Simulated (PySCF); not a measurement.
Compound: CH9NO3SSi3.
Numbering: `[CH3:1][S:2][Si@@H:3]1[O:4][SiH2:5][O:6][Si@@H:7]([NH2:8])[O:9]1` (hydrogens: H10, H11, H12 on C1; H13 on Si3; H14, H15 on Si5; H16 on Si7; H17, H18 on N8)

Cartesian coordinates in Å at the PBE0-D3(BJ)/def2-SVP level; atoms count from 1:
```xyz
18
CH9NO3SSi3 angstrom
C      3.608   -0.145   -0.136
S      2.249   -0.779    0.905
Si     0.702   -0.757   -0.547
O      0.417    0.786   -1.100
Si    -0.702    1.925   -0.624
O     -1.844    1.143    0.298
Si    -2.092   -0.488    0.507
N     -3.198   -1.008   -0.693
O     -0.659   -1.289    0.232
H      3.380    0.859   -0.519
H      4.497   -0.089    0.506
H      3.823   -0.824   -0.974
H      1.033   -1.593   -1.725
H     -1.324    2.511   -1.840
H     -0.047    2.972    0.202
H     -2.469   -0.705    1.923
H     -3.311   -2.000   -0.873
H     -4.072   -0.511   -0.820
```

Computed with PySCF at PBE0/pcSseg-1, non-relativistic, on one gas-phase PBE0-D3(BJ)/def2-SVP geometry that isn't relaxed in the solvent. The solvent is an IEF-PCM continuum (cavity from Bondi-type radii × 1.2). The model holds no explicit solvent molecules, cavitation or dispersion.

Gas phase at PBE0/pcSseg-1: HOMO -7.05 eV, LUMO 0.28 eV, dipole 1.80 D.

What does the continuum do to the energy, the frontier levels and the dipole at PBE0/pcSseg-1 in methanol and water?

```json
{"solvent": "methanol", "ε": "32.61", "E(solvent) − E(gas) (kcal/mol)": "-6.52", "polarisation term (kcal/mol)": "-7.29", "distortion of the solute (kcal/mol)": "0.77", "HOMO (eV)": "-7.23", "LUMO (eV)": "0.25", "dipole (D)": "2.29"}
{"solvent": "water", "ε": "78.36", "E(solvent) − E(gas) (kcal/mol)": "-6.73", "polarisation term (kcal/mol)": "-7.54", "distortion of the solute (kcal/mol)": "0.81", "HOMO (eV)": "-7.24", "LUMO (eV)": "0.25", "dipole (D)": "2.30"}
```

The polarisation term is half the interaction of the solute with the surface charges that it induces; the rest is the cost of distorting the solute's density. The sum is the electrostatic part of solvation alone. From methanol to water the lowering changes by a factor 1.03, Onsager's factor (ε − 1)/(2ε + 1) by 1.03 and ε itself by 2.4.

Which radius a makes the point-dipole formula ΔE = −[(ε − 1)/(2ε + 1)]·μ²/a³ give the value in water, with the gas-phase dipole?

μ = 0.707 au and |ΔE| = 0.01072 Eh give a = 1.50 Å; the farthest nucleus lies 4.57 Å from the centroid of the nuclei, so such a sphere wouldn't even hold the nuclei. The formula assumes a rigid point dipole at the centre of a sphere.

Give the dipole vector in the frame of the coordinates (D, pointing from negative to positive charge), gas and water.

Gas (-0.96, -0.02, -1.52), solvent (-1.00, 0.06, -2.07). Its length changes by +28 % and its direction by 7°.

Which Hirshfeld charges (PBE0/pcSseg-1) respond most in methanol (means over atoms taken as equivalent)?

```csv
atoms,environment,gas (e),solvent (e),change
S2,sulfur bonded to C and Si,-0.095,-0.125,-0.030
H17/H18,N–H hydrogen,+0.125,+0.135,+0.010
H10/H11/H12,methyl hydrogen,+0.049,+0.056,+0.007
O9,siloxane oxygen,-0.315,-0.322,-0.007
H13,Si–H hydrogen,-0.072,-0.067,+0.005
O6,siloxane oxygen,-0.319,-0.324,-0.005
C1,S-methyl carbon,-0.112,-0.108,+0.004
Si7,oxygen-bound silicon,+0.491,+0.488,-0.003
```

Timing: 3 timed runs behind this (PBE0/pcSseg-1 NMR shielding; inputs of 18 atoms) needed 79 s to 1.8 min of wall time each, on one thread (processor not recorded).
